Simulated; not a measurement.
A set of 12 reactions (redistribution), with CCSD(T)/CBS values in kJ/mol:

```csv
reaction,ΔE
`C#[C][Zr]([Cl])([Cl])[Cl]` + `CC(C)[NH][Ge]([Cl])([Cl])[Cl]` → `CC(C)[NH][Zr]([Cl])([Cl])[Cl]` + `C#[C][Ge]([Cl])([Cl])[Cl]`,-45.8
`C=C[SiH2]O[SiH2]F` + `C[SiH](C)[AlH2]` → `C=C[SiH2]O[SiH3]` + `C[Si](C)(F)[AlH2]`,19.8
`O=C[SiH2][SiH2][SiH3]` + `[OH][Zn][O][SiH3]` → `O=C[SiH2][Zn][OH]` + `[SiH3]O[SiH2][SiH3]`,-66.0
`O[SiH2]C[SiH](O)F` + `O[SiH2]N[SiH](O)F` → `O[Si@@H](F)N[Si@@H](O)F` + `O[SiH2]C[SiH2]O`,-3.2
`O[Si](O)(Cl)C[SiH2]Cl` + `OC[SiH](F)S` → `O[Si](O)(F)C[SiH2]Cl` + `OC[SiH](S)Cl`,-10.3
`[NH2][W](=[O])([OH])=[S]` + `FC[SiH2][NH][AlH2]` → `[O]=[W]([OH])([F])=[S]` + `NC[SiH2][NH][AlH2]`,-35.6
`C=N[Si](N)(O)F` + `C[SiH2]F` → `C[Si](N)(O)F` + `C=N[SiH2]F`,-2.0
`O[SiH2]S[SiH3]` + `C[SiH2]S[SiH2]Cl` → `C[SiH2]S[SiH3]` + `O[SiH2]S[SiH2]Cl`,-3.3
`[SeH][SiH2][SeH]` + `C[SiH](S)[AlH][OH]` → `[OH][AlH][SiH2][SeH]` + `C[SiH](S)[SeH]`,-17.3
`PP` + `C#C[SiH2]S` → `C#C[SiH2]P` + `PS`,31.4
`C[SiH](F)[SiH2]F` + `CB(N)Cl` → `N[SiH](F)[SiH2]F` + `CB(C)Cl`,55.6
`[NH2][SnH]([OH])[Cl]` + `COB(F)OC` → `C[O][SnH]([OH])[Cl]` + `COB(N)F`,6.4
```

Computed with an electronic-structure code on PBE0-D4/def2-TZVP structures; ΔE is electronic, products minus reactants. CCSD(T)/CBS adds triple-zeta CCSD(T) − MP2 to the extrapolated MP2 energy (def2 sets, frozen cores). This one scheme is used for every species. Functionals use def2-TZVPP. B3LYP here is the variant with VWN-RPA as its local correlation; programs differ in this. Elements past krypton have def2 core potentials. For Ge, Se, Sn, W, Zr outer-core shells are correlated without core-valence functions, which leaves a few kJ/mol of doubt a bond. Scalar relativity is left out up to krypton. Each species was taken in one conformer, which may not be the lowest. Close contacts that the SMILES don't draw, and that count in the energies: Al···F 2.01 Å in `FC[SiH2][NH][AlH2]`; Al···S 2.63 Å in `C[SiH](S)[AlH][OH]`.

Task: Give the mean, mean absolute and largest difference (level minus CCSD(T)/CBS, kJ/mol) for: PBE-D4, PBE0-D4, B3LYP-D4, ωB97X-V, ωB97M-V, PBE0, HF/def2-TZVPP, MP2/def2-TZVPP, CCSD(T)/def2-TZVPP, MP2/def2-QZVPP, SCS-MP2/def2-QZVPP, HF/CBS(def2), MP2/CBS(def2), CCSD/CBS(def2). (Estimate.)

Result: Computed: 
| level | mean | mean absolute | largest |
| --- | --- | --- | --- |
| PBE-D4 | -0.1 | 3.7 | -12.1 |
| PBE0-D4 | -0.1 | 2.2 | -7.1 |
| B3LYP-D4 | -1.5 | 2.8 | -10.5 |
| ωB97X-V | -1.1 | 1.5 | -5.5 |
| ωB97M-V | -0.8 | 2.3 | -11.7 |
| PBE0 | -0.1 | 2.7 | -10.3 |
| HF/def2-TZVPP | -2.0 | 5.0 | -16.1 |
| MP2/def2-TZVPP | 0.1 | 2.1 | -6.3 |
| CCSD(T)/def2-TZVPP | 0.7 | 1.5 | 3.9 |
| MP2/def2-QZVPP | -0.3 | 1.4 | -4.8 |
| SCS-MP2/def2-QZVPP | -0.6 | 1.1 | -5.4 |
| HF/CBS(def2) | -2.0 | 5.0 | -14.5 |
| MP2/CBS(def2) | -0.5 | 1.3 | -3.9 |
| CCSD/CBS(def2) | -0.6 | 0.8 | -2.9 |

The largest T1 diagnostic in the set is 0.023, for `[O]=[W]([OH])([F])=[S]` (customary mark 0.02).

CCSD(T)/CBS is a level of theory with its own doubt, and the functionals carry their triple-zeta basis error, so these figures describe this set and don't rank the functionals.

Wall times of runs on species here (5 to 16 atoms): PBE-D4/def2-TZVPP single point (48 runs), 0.95 to 15 s each on 2 to 5 threads, plus one NVIDIA H100 GPU for 9 of the runs; B3LYP-D4/def2-TZVPP single point (48 runs), 1.5 to 17 s each on 2 to 5 threads, plus one NVIDIA H100 GPU for 9 of the runs; wB97X-V/def2-TZVPP single point (48 runs), 2.8 to 19 s each on 2 to 5 threads, plus one NVIDIA H100 GPU for 9 of the runs; MP2/def2-QZVPP single point (41 runs), 6 to 56 s each on 2 to 5 threads, plus one NVIDIA H100 GPU for 11 of the runs; CCSD(T)/def2-QZVPP single point (5 runs), 16 s to 3.9 min each on 2 to 3 threads, plus one NVIDIA H100 GPU for 3 of the runs; PBE0-D4/def2-TZVP vibrational analysis (27 runs), 17 s to 6.7 min each on 2 to 5 threads, plus one NVIDIA H100 GPU for 4 of the runs. They ran on various AMD EPYC, Arm Neoverse and Intel Xeon processors (where recorded). Some hosts and some GPUs were shared, so the times are rough. The program was a development build.
